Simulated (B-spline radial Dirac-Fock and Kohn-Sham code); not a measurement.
## Relativistic shifts of the levels of Bh⁸⁰⁺

System: bohrium as Bh⁸⁰⁺, 1s2 2s2 2p6 3s2 3p6 3d9 (predicted ground configuration).

Both columns are ΔSCF binding energies of the configuration average from a radial finite-basis atomic code: non-relativistic Hartree-Fock with a point nucleus, and Dirac-Fock with a finite nucleus and the Coulomb interaction alone, averaged over the two j levels with weights 2j+1.

```
shell  Hartree-Fock (eV)  Dirac-Fock (eV)  shift (eV)  shift (%)
   1s           144183.7         176416.8   +32233.11     +22.36
   2s            30716.3          40098.4    +9382.09     +30.54
   2p            30036.4          33470.6    +3434.12     +11.43
   3s            12044.6          14758.3    +2713.69     +22.53
   3p            11724.5          12887.1    +1162.60      +9.92
   3d            11169.4          11312.5     +143.11      +1.28
```

Relativity binds 1s, 2s, 2p, 3s, 3p, 3d more strongly, among those listed most of all 2s in relative terms.

Values without a named source are computed, but for edge energies of neutral atoms, which are taken from tables.
